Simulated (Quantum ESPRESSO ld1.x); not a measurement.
The numbers below are computed, except where a source is named.
Pa V, configuration [Xe] 4f14 5d10 5f1 6s1.75 6p6 7s0.25 (fractional occupations, a model configuration). Code: ld1.x of Quantum ESPRESSO 7.5. Model: non-relativistic Kohn-Sham, PBE, spin-unpolarised, spherical densities, point nucleus; relativity is left out, which matters for an element this heavy.

Unscreened Slater integrals over Kohn-Sham orbitals (cm^-1).

\begin{tabular}{lr}
integral & value \\ \hline
F0(7s,7s) & 58146 \\
F0(7s,5f) & 73233 \\
G3(7s,5f) & 4572.8 \\
F0(7s,6p) & 69634 \\
G1(7s,6p) & 6261.9 \\
F0(7s,6s) & 70682 \\
G0(7s,6s) & 3960.6 \\
F0(5f,5f) & 157450 \\
F2(5f,5f) & 79673 \\
F4(5f,5f) & 52302 \\
F6(5f,5f) & 38472 \\
F0(5f,6p) & 123210 \\
F2(5f,6p) & 54273 \\
G2(5f,6p) & 32795 \\
G4(5f,6p) & 25019 \\
F0(5f,6s) & 131660 \\
G3(5f,6s) & 34688 \\
F0(6p,6p) & 108500 \\
F2(6p,6p) & 60037 \\
F0(6p,6s) & 113300 \\
G1(6p,6s) & 78438 \\
F0(6s,6s) & 119060 \\
\end{tabular}

Derived for the open shells (J is the average intra-shell exchange parameter used in DFT+U). 5f: F4/F2 = 0.656, F6/F2 = 0.483, J = (286 F2 + 195 F4 + 250 F6)/6435 = 6621 cm^-1.

Cost: the run behind this took 0.68 s on one thread of Intel Xeon at 2.6 GHz. The host was shared with other jobs.
